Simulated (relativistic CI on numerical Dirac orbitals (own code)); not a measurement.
# Am⁴⁰⁺: q coefficients

Calculated at this level of theory: Dirac-Coulomb-Breit CI, KLI orbitals optimised for each configuration, derivatives by finite differences, unscaled Slater integrals, QED left out (own radial code, finite nucleus).

Configurations in the expansion (outside the closed core [Ar] 3d10 4p6 4d10): 4s2.4f9, 4s.4f10, 4f11, 4f10.5s. Levels of other configurations are missing.

With x = (α/α₀)² − 1 an excitation energy changes as ω = ω₀ + qx; K = 2q/ω₀ is the relative enhancement. Terms are leading LS components, so labels can repeat.

Lowest level 4s2.4f9 6H°_15/2.

```
           Level  ω₀ (cm⁻¹)  q (cm⁻¹)        K
 4s2.4f9 4F°_9/2    34313.6     -1069  -0.0623
4s2.4f9 4G°_11/2    43757.1      7086    0.324
 4s2.4f9 4D°_3/2    62142.4     -2727  -0.0878
 4s2.4f9 2D°_5/2    99525.0     13260    0.266
4s2.4f9 6H°_13/2    99965.9    114800      2.3
 4s2.4f9 2F°_7/2   106925.5     36480    0.682
4s2.4f9 6H°_15/2   115974.6     95510     1.65
4s2.4f9 6F°_11/2   122553.7    117600     1.92
 4s2.4f9 4F°_7/2   130367.9    112500     1.73
 4s2.4f9 6F°_9/2   130980.6    118300     1.81
4s2.4f9 4K°_17/2   143700.2     98270     1.37
4s2.4f9 4M°_21/2   147748.2     98450     1.33
 4s2.4f9 4D°_1/2   148057.2    113000     1.53
4s2.4f9 4L°_19/2   150654.7     98260      1.3
 4s2.4f9 4D°_5/2   151353.2    118100     1.56
4s2.4f9 4H°_13/2   169375.8    108400     1.28
 4s2.4f9 4G°_5/2   175494.6    125200     1.43
4s2.4f9 2I°_11/2   175559.1    105200      1.2
 4s2.4f9 2H°_9/2   177596.3    106600      1.2
 4s2.4f9 4P°_3/2   185951.5    114100     1.23
4s2.4f9 2K°_15/2   187942.5    104300     1.11
 4s2.4f9 6P°_7/2   191908.5    124400      1.3
 4s2.4f9 2H°_9/2   195117.8    108100     1.11
```

At this charge energies of transitions that change n are usually good to better than 1 %, and those within a shell (Δn = 0) to a few per cent. Terms inside the open d or f shell come out too wide with unscaled integrals, by 10 to 20 % near the neutral atom and by less at high charge.
